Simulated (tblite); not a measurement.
Species: C6H13Si (doublet state).
Geometry (GFN2-xTB, Å), atoms numbered from 1 in this order:
```
atom  x, y, z in Å
C1    -2.4143   -1.2329   -0.4709
C2    -1.4156   -0.4294    0.2390
C3    -1.1180    0.9156   -0.4359
C4     0.0349    1.5894    0.3087
Si5    1.2188    0.1584    0.7524
C6     2.7701    0.1104   -0.3420
C7    -0.0587   -1.1889    0.3154
H8    -3.0639   -1.9042    0.0565
H9    -2.3917   -1.2901   -1.5429
H10   -1.7427   -0.2425    1.2676
H11   -2.0112    1.5427   -0.4451
H12   -0.8300    0.7276   -1.4722
H13    0.4806    2.3733   -0.3012
H14   -0.3459    2.0703    1.2097
H15    1.5812    0.1439    2.1789
H16    2.5176    0.1565   -1.3974
H17    3.4206    0.9503   -0.1210
H18    3.3401   -0.7978   -0.1762
H19    0.1513   -1.6364   -0.6572
H20   -0.1283   -2.0055    1.0308
```

Method: GFN2-xTB as coded in tblite; computed harmonic values from a numerical Hessian at the method's own geometry, unscaled. This tight-binding method is rough: wavenumbers can miss measured ones by several per cent, in bad cases by 10 to 20. Modes of hydrogen on silicon can be 10 to 20 % off. One conformer, not necessarily the lowest. Open shells enter through the occupations alone, without spin polarisation, and single modes of such species can be off by tens of per cent.

Harmonic wavenumbers (cm⁻¹): 68.0, 115.4, 131.0, 147.1, 192.7, 220.2, 280.1, 367.6, 419.9, 492.4, 514.1, 586.4, 625.7, 667.3, 732.5, 745.3, 767.1, 810.8, 833.2, 834.7, 857.2, 905.5, 976.8, 1012.6, 1054.5, 1070.4, 1147.1, 1170.9, 1199.5, 1200.3, 1275.2, 1283.3, 1291.1, 1347.6, 1368.9, 1410.8, 1478.0, 1480.3, 1485.3, 1488.6, 1500.7, 2189.3, 2921.6, 2965.1, 2975.6, 2981.7, 2988.5, 3006.8, 3012.3, 3037.0, 3049.7, 3051.0, 3124.0, 3163.9.

A = 3902, B = 1452, C = 1244 MHz; mass 113.079 u (most abundant isotopes); point group C1, symmetry number 1; spin multiplicity 2.

Question: What is the zero-point energy?

Answer: ½Σν̃ = 37011 cm⁻¹ = 442.76 kJ/mol.

Question: Entropy at 273.15 K, 1 bar (ideal gas, RRHO, classical rotation)?

Answer: Translation 166.00, rotation 116.95, vibration 96.55, spin (R ln 2) 5.76: S = 385.3 J/(mol K).

Question: And Cp and H(273.15 K) − H(0)?

Answer: Cp = 147.50 J/(mol K), of which vibrations give 114.24 (their classical limit is 54 R = 449.0); H(273.15 K) − H(0) = 23.94 kJ/mol without the zero-point energy, 14.85 from vibrations.

Question: Blend soft modes into free rotors: weight 1/[1 + (100 cm⁻¹/ν̃)⁴] for the oscillator and the rest for a rotor with moment μB/(μ + B), μ = h/(8π²ν), B = 10⁻⁴⁴ kg m². What vibrational entropy results?

Answer: 92.63 J/(mol K) in place of 96.55, which changes −T·S at 273.15 K by +1.07 kJ/mol.

Question: How do the functions run with temperature in this model?

Answer: 
```json
{"T (K)": "100", "S (J/(mol K))": "281.7", "Cp (J/(mol K))": "73.4", "H − H(0) (kJ/mol)": "5.04", "G − H(0) (kJ/mol)": "-23.13", "ln q(vib)": "1.11"}
{"T (K)": "200", "S (J/(mol K))": "344.8", "Cp (J/(mol K))": "114.2", "H − H(0) (kJ/mol)": "14.38", "G − H(0) (kJ/mol)": "-54.58", "ln q(vib)": "3.34"}
{"T (K)": "300", "S (J/(mol K))": "399.7", "Cp (J/(mol K))": "159.9", "H − H(0) (kJ/mol)": "28.07", "G − H(0) (kJ/mol)": "-91.83", "ln q(vib)": "5.72"}
{"T (K)": "500", "S (J/(mol K))": "501.5", "Cp (J/(mol K))": "241.4", "H − H(0) (kJ/mol)": "68.62", "G − H(0) (kJ/mol)": "-182.12", "ln q(vib)": "10.66"}
{"T (K)": "800", "S (J/(mol K))": "633.6", "Cp (J/(mol K))": "320.0", "H − H(0) (kJ/mol)": "153.86", "G − H(0) (kJ/mol)": "-353.00", "ln q(vib)": "18.05"}
{"T (K)": "1000", "S (J/(mol K))": "708.9", "Cp (J/(mol K))": "354.9", "H − H(0) (kJ/mol)": "221.52", "G − H(0) (kJ/mol)": "-487.40", "ln q(vib)": "22.70"}
```

q(vib) and H(0) count from the zero-point level.

Question: Which modes carry the vibrational entropy at 273.15 K?

Answer: 68.0 cm⁻¹: 16.90; 115.4 cm⁻¹: 12.58; 131.0 cm⁻¹: 11.56; 147.1 cm⁻¹: 10.64; 192.7 cm⁻¹: 8.54; 220.2 cm⁻¹: 7.53 J/(mol K); the other 48 give 28.80 together.

Question: What must be added to the electronic energy to get the Gibbs energy at 273.15 K and 1 bar?

Answer: ZPE + [H(273.15 K) − H(0)] − T·S = 442.76 + 23.94 − 105.23 = 361.47 kJ/mol.

Hindered rotation and anharmonicity are outside this model. Other conformers, if any are populated, would add a mixing term that is left out. The structure is chiral; the term R ln 2 for an equal mix with its mirror image is left out.

Cost: the GFN2-xTB harmonic vibrations run behind this (20 atoms in its input) took 0.77 s of wall time on one thread of Arm Neoverse V1. The host was shared with other jobs.
